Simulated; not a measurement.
Coulomb parameter of the 5f shell of the berkelium ion Bk3+ in the model configuration [Rn] 5f7 6d1, as a second difference U = [E(n + 0.5) + E(n - 0.5) - 2 E(n)] / (0.5)^2 with all orbitals relaxed. "Bare": the charge of the atom changes with n. "Screened": the 6d shell takes up the change at fixed total charge, which measures U(5f,5f) + U(6d,6d) - 2 U(5f,6d). All-electron calculation, scalar-relativistic Kohn-Sham, r2SCAN, spin-unpolarised, spherical densities, finite nucleus; meta-GGA in the generalised Kohn-Sham scheme; Fermi nuclear charge, rms radius 5.82 fm (estimated from 0.836 A^(1/3) + 0.57 fm). Program: a radial shooting solver on a logarithmic mesh with Libxc functionals.

case              configuration  E - E(n) (eV)
start              [Rn] 5f7 6d1          0.000
bare +0.5        [Rn] 5f7.5 6d1        -16.165
bare -0.5        [Rn] 5f6.5 6d1         20.009
screened +0.5  [Rn] 5f7.5 6d0.5         -5.497
screened -0.5  [Rn] 5f6.5 6d1.5          6.199

U(bare) = 15.375 eV, U(screened by 6d) = 2.806 eV, against the Slater integral F0(5f,5f) = 22.034 eV with frozen orbitals.

Time and hardware: 5 timed runs behind this needed 0.15 s of wall time each, on one thread (processor not recorded).
